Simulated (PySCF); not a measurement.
Ions at one geometry of Th(NH)2

PySCF 2.14.0, RKS PBE, Th Stuttgart RSC 1997 with ECP60, N def2-SVP, H def2-SVP; non-relativistic Hamiltonian with scalar-relativistic core potentials where named; density fitting; no spin-orbit coupling; singlets restricted, open shells unrestricted. The geometry is relaxed for charge 0, singlet, vacuum:

```xyz
5

Th    1.0386   -0.0175    0.0000
N    -0.0645    0.0011    1.6620
H    -0.8369    0.0141    2.3416
N    -0.0645    0.0011   -1.6620
H    -0.8369    0.0141   -2.3416
```

Energies count from the relaxed state; an electron taken off or put on is at rest in vacuum. Charges and spins are Mulliken's.

```tsv
state	energy (eV)	spin squared	charge on Th1 (e)	spin on Th1 (e)	dipole about the centre of mass (D)
charge 0, singlet, vacuum	0.00	0.00	0.64	0.00	4.40
charge -1, doublet, vacuum	-0.76	0.75	-0.22	1.06	1.81
```

**Question.** What does the state charge +1, doublet, vacuum give?

**Answer.** energy (eV) 7.70, spin squared 0.76, charge on Th1 (e) 1.32, spin on Th1 (e) 0.01, dipole about the centre of mass (D) 2.10.

With an electron taken off (doublet) the charges change, summed by element, by Th +0.67 e, N +0.16 e, H +0.17 e. The vertical ionisation energy is 7.70 eV, against −ε(HOMO) = 4.66 eV of the relaxed state. The level lies 3.0 eV too high, as is usual for semilocal functionals and global hybrids, which keep a self-interaction error.

With an electron put on (doublet) the charges change, summed by element, by Th -0.87 e, N -0.04 e, H -0.09 e. The vertical electron affinity is 0.76 eV, against −ε(LUMO) = 2.60 eV of the relaxed state. The basis has no diffuse functions, which an added electron needs. The added electron's level lies above zero.

Open shells may have lower solutions than those found. Hard to converge, so the more doubtful: charge +1, doublet, vacuum.

No other spin state of this charge was computed.

Time and hardware: 5 timed runs behind this (inputs of 5 atoms) took 5.9 s to 1.9 min of wall time each (median 54 s), on 2 threads of Arm Neoverse V1. The hosts were shared with other jobs.
